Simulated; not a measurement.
All-electron atom: Zn3+ in [Ar] 3d8.5 4f0.5 (fractional occupations, a model configuration). Method: Dirac Kohn-Sham, PBE, spin-unpolarised, spherical densities, point nucleus; open shells fill j = l - 1/2 first; computed with a radial shooting solver on a logarithmic mesh with Libxc functionals.

Unscreened Slater integrals over Kohn-Sham orbitals (cm^-1). Large and small components are both included. Empty in this configuration: 4f7/2.

integral          value
F0(4f5/2,4f5/2)   41774
F2(4f5/2,4f5/2)   23142
F4(4f5/2,4f5/2)   15411
F0(4f5/2,3d5/2)   52406
F2(4f5/2,3d5/2)  3673.6
F4(4f5/2,3d5/2)  907.72
G1(4f5/2,3d5/2)  853.95
G3(4f5/2,3d5/2)  481.99
G5(4f5/2,3d5/2)  328.33
F0(4f5/2,3d3/2)   52407
F2(4f5/2,3d3/2)  3637.3
G1(4f5/2,3d3/2)  836.96
G3(4f5/2,3d3/2)  472.31
F0(4f5/2,3p3/2)   52435
F2(4f5/2,3p3/2)  2781.2
G2(4f5/2,3p3/2)  233.22
G4(4f5/2,3p3/2)  149.14
F0(4f5/2,4f7/2)   41773
F2(4f5/2,4f7/2)   23142
F4(4f5/2,4f7/2)   15411
G2(4f5/2,4f7/2)   23141
G4(4f5/2,4f7/2)   15411
G6(4f5/2,4f7/2)   11388
F0(3d5/2,3d5/2)  253970
F2(3d5/2,3d5/2)  118630
F4(3d5/2,3d5/2)   74018
F0(3d5/2,3d3/2)  254660
F2(3d5/2,3d3/2)  118940
G2(3d5/2,3d3/2)  118790
G4(3d5/2,3d3/2)   74122
F0(3d5/2,3p3/2)  265980
F2(3d5/2,3p3/2)  126360
G1(3d5/2,3p3/2)  155330
G3(3d5/2,3p3/2)   94835
F0(3d5/2,4f7/2)   52403
F2(3d5/2,4f7/2)  3672.8
F4(3d5/2,4f7/2)  907.35
G1(3d5/2,4f7/2)  853.87
G3(3d5/2,4f7/2)  481.96
G5(3d5/2,4f7/2)  328.31
F0(3d3/2,3d3/2)  255360
F2(3d3/2,3d3/2)  119250
F0(3d3/2,3p3/2)  266730
F2(3d3/2,3p3/2)  126670
G1(3d3/2,3p3/2)  155580
G3(3d3/2,3p3/2)   95002
F0(3d3/2,4f7/2)   52404
F2(3d3/2,4f7/2)  3636.5
G3(3d3/2,4f7/2)  472.03
G5(3d3/2,4f7/2)  321.52
F0(3p3/2,3p3/2)  281250
F2(3p3/2,3p3/2)  140640
F0(3p3/2,4f7/2)   52432
F2(3p3/2,4f7/2)  2780.5
G2(3p3/2,4f7/2)  233.16
G4(3p3/2,4f7/2)  149.10
F0(4f7/2,4f7/2)   41773
F2(4f7/2,4f7/2)   23141
F4(4f7/2,4f7/2)   15411
F6(4f7/2,4f7/2)   11389

Run time: the calculation behind this needed 0.16 s on one thread (processor not recorded).
